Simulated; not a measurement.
Values are calculated unless marked as measured or tabulated.
The platinum ion Pt2+, configuration [Xe] 4f14 5d8 (the NIST ground configuration). Code: a radial shooting solver on a logarithmic mesh with Libxc functionals. Model: scalar-relativistic Kohn-Sham, SCAN, spin-polarised, spherical densities, finite nucleus; open shells are filled with parallel spins first (spin-orbit coupling, left out, can overturn this in heavy ions); meta-GGA in the generalised Kohn-Sham scheme; Fermi nuclear charge, rms radius 5.427 fm.

Unscreened Slater integrals over Kohn-Sham orbitals (cm^-1). They are taken over the spin-up orbitals.

| integral | value |
|---|---|
| F0(5d,5d) | 128890 |
| F2(5d,5d) | 66680 |
| F4(5d,5d) | 44046 |
| F0(5d,5p) | 147660 |
| F2(5d,5p) | 72562 |
| G1(5d,5p) | 86912 |
| G3(5d,5p) | 53719 |
| F0(5d,4f) | 167420 |
| F2(5d,4f) | 38427 |
| F4(5d,4f) | 17802 |
| G1(5d,4f) | 12612 |
| G3(5d,4f) | 11810 |
| G5(5d,4f) | 9429.9 |
| F0(5p,5p) | 179210 |
| F2(5p,5p) | 96660 |
| F0(5p,4f) | 220790 |
| F2(5p,4f) | 68518 |
| G2(5p,4f) | 26509 |
| G4(5p,4f) | 22270 |
| F0(4f,4f) | 389280 |
| F2(4f,4f) | 192550 |
| F4(4f,4f) | 122450 |
| F6(4f,4f) | 88575 |

Derived for the open shells (J is the average intra-shell exchange parameter used in DFT+U). 5d: Racah B = F2/49 - 5 F4/441 = 861.4 cm^-1, C = 35 F4/441 = 3496 cm^-1, C/B = 4.06, F4/F2 = 0.661, J = (F2 + F4)/14 = 7909 cm^-1.

Timing: the calculation behind this took 0.23 s (wall time) on one thread (processor not recorded).
